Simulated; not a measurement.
Fractional charge and spin in the 6s shell of astatine: the spin-up occupation runs from 0 to 1 and the spin-down occupation from 0 to 1; the fullest corner is At, [Xe] 4f14 5d10 6p(up 2.5, down 2.5) 6s(up 1, down 1). Method: scalar-relativistic Kohn-Sham, PBE, spin-polarised, spherical densities, finite nucleus; Fermi nuclear charge, rms radius of each element as measured or else 0.836 A^(1/3) + 0.57 fm; computed with a radial shooting solver on a logarithmic mesh with Libxc functionals. Energy (eV) above the fullest corner. The planes named below are the two flat planes that join the four corners, with an edge along up + down = one added electron.

down \ up,0,0.5,1
0,57.946,39.624,23.801
0.5,39.624,23.996,10.764
1,23.801,10.764,0.000

Corners above the fullest one (they belong to At+ and the next ion): (up 1, down 0) 23.801 eV, (up 0, down 1) 23.801 eV, (up 0, down 0) 57.946 eV. With half an added electron in each spin the energy lies 0.195 eV from the planes, and with half an added electron in spin up alone -1.250 eV. The planes are only a guide here: the flat-plane condition holds for ground states with one frontier orbital, while this shell lies below other occupied shells, so the corners above the fullest one are inner-hole states and not the ground states of those ions.

Timing: 6 timed runs behind this took 0.37 to 0.4 s of wall time each (median 0.39 s), on one thread (processor not recorded).
